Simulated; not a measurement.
Results of a calculation; reference values are marked as such.
Np XC, 4 electrons, occupied as [He] 2s2.

Code: a radial shooting solver on a logarithmic mesh with Libxc functionals. Model: scalar-relativistic Kohn-Sham, exchange-only LDA, spin-polarised, spherical densities, finite nucleus; Fermi nuclear charge, rms radius 5.7436 fm.

Energy parts (Ry):
| part | energy |
|---|---|
| total | -24685.5126 |
| kinetic | 32876.4604 |
| electron-nucleus | -57938.8653 |
| Hartree | 543.9222 |
| exchange | -167.0299 |

Orbitals (lengths in bohr, moments of r in powers of bohr):
\begin{tabular}{lrrrr}
orbital & occ. & eigenvalue (Ry) & <r^2> & <1/r> \\ \hline
1s & 2 & -9661.188 & 0.0002524 & 125.2 \\
2s & 2 & -2437.446 & 0.003530 & 30.65 \\
2p & 0 & -2167.228 & 0.003077 & 25.50 \\
3s & 0 & -1030.943 & 0.01905 & 12.60 \\
\end{tabular}

The highest occupied level is 2s at -33163 eV. For comparison, the ionisation energy in NIST's Atomic Spectra Database is 33300 eV (theoretical). In exact Kohn-Sham theory the highest level is minus the ionisation energy; the functional's error, spin-orbit coupling or QED terms that a run lacks, the filling of open shells and the uncertainty of a tabulated value can all part the two. The density falls to 0.001 e/bohr^3 at r = 0.22 bohr. The electron density at the nucleus is 7.233e+06 e/bohr^3 (large components only).

Beside tabulated values, note that scalar-relativistic runs lack spin-orbit coupling.

Time and hardware: the calculation behind this took 0.06 s (wall time) on one thread (processor not recorded).
